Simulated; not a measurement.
All-electron atom: Pu XCII in [He] 2s0.5 2p0.5 (fractional occupations, a model configuration). Calculated with a radial shooting solver on a logarithmic mesh with Libxc functionals: non-relativistic Kohn-Sham, revTPSS, spin-unpolarised, spherical densities, point nucleus; meta-GGA in the generalised Kohn-Sham scheme; relativity is left out, which matters for an element this heavy; without spin polarisation the odd electron is poorly described.

Unscreened Slater integrals over Kohn-Sham orbitals (cm^-1).

integral,value
"F0(2p,2p)",3677800
"F2(2p,2p)",1777600
"F0(2p,2s)",3292900
"G1(2p,2s)",1798600
"F0(2p,1s)",4924000
"G1(2p,1s)",1017200
"F0(2s,2s)",3060200
"F0(2s,1s)",4271300
"G0(2s,1s)",442380
"F0(1s,1s)",1.2840e+07

Derived for the open shells (J is the average intra-shell exchange parameter used in DFT+U). 2p: J = F2/5 = 355500 cm^-1.

The run behind this needed 0.03 s of wall time on one thread (processor not recorded).
